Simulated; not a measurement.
Results of a calculation; reference values are marked as such.
Task: Valence configurations of Sg II (all share [Rn]). Level of theory: Dirac Kohn-Sham, PBE, spin-unpolarised, spherical densities, finite nucleus; open shells fill j = l - 1/2 first; Fermi nuclear charge, rms radius 5.97 fm (estimated from 0.836 A^(1/3) + 0.57 fm) (a radial shooting solver on a logarithmic mesh with Libxc functionals). Order these by energy: 5f14 6d2 7s2 7p1; 5f14 6d3 7s2; 5f14 6d3.5 7s1 7p0.5; 5f14 6d4 7s1; 5f14 6d3 7s1 7p1; 5f13 6d4 7s2; 5f13.5 6d4 7s1 7p0.5; 5f14 6d1 7s2 7p2; 5f12 6d3 7s2 7p2; 5f14 6d3 7p2.

Result: From the lowest, in eV above it: 5f14 6d3 7s2 0.000; 5f14 6d4 7s1 1.750; 5f14 6d3.5 7s1 7p0.5 3.487; 5f14 6d2 7s2 7p1 4.389; 5f14 6d3 7s1 7p1 5.469; 5f14 6d1 7s2 7p2 9.837; 5f14 6d3 7p2 11.047; 5f13.5 6d4 7s1 7p0.5 15.665; 5f13 6d4 7s2 25.645; 5f12 6d3 7s2 7p2 69.546. NIST lists [Rn] 5f14 6d3 7s2 as the ground configuration; this level of theory agrees among the configurations tried. The energies are those of spherical spin-averaged densities, not of single terms.

Timing: 10 timed runs behind this took 0.28 to 0.3 s of wall time each (median 0.29 s), on one thread (processor not recorded).
